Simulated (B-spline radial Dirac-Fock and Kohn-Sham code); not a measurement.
**Cf: scattering cross sections and density moments**

System: the free californium atom, [Rn] 5f11 7s1 (an excited configuration).

These are calculated numbers from an atomic code on a B-spline grid; the model is configuration-average Dirac-Fock orbitals.

- Sum of ⟨r⟩: 57.26 bohr
- Sum of ⟨r²⟩: 87.16 bohr²
- Sum of ⟨1/r⟩: 885.11 per bohr
- Langevin diamagnetic susceptibility: -69.0 × 10⁻⁶ cm³/mol
- Lamb shielding (α²/3)Σ⟨1/r⟩: 15710 ppm

Coherent scattering is the Thomson cross section weighted by f₀², without anomalous dispersion; incoherent scattering is Klein-Nishina weighted by S. The Lamb formula is the non-relativistic shielding expression. Electron correlation is left out.

```tsv
hν (keV)	coherent (b)	incoherent (b)	incoherent per electron (b)
1	6154	1.469	0.0150
5	4070	10.15	0.104
8.0478	2981	15.10	0.154
20	1242	27.31	0.279
30	735.5	32.40	0.331
50	357.7	37.54	0.383
100	118.2	39.72	0.405
1000	1.792	20.43	0.208
```

Incoherent scattering overtakes coherent scattering between 100 and 1000 keV.
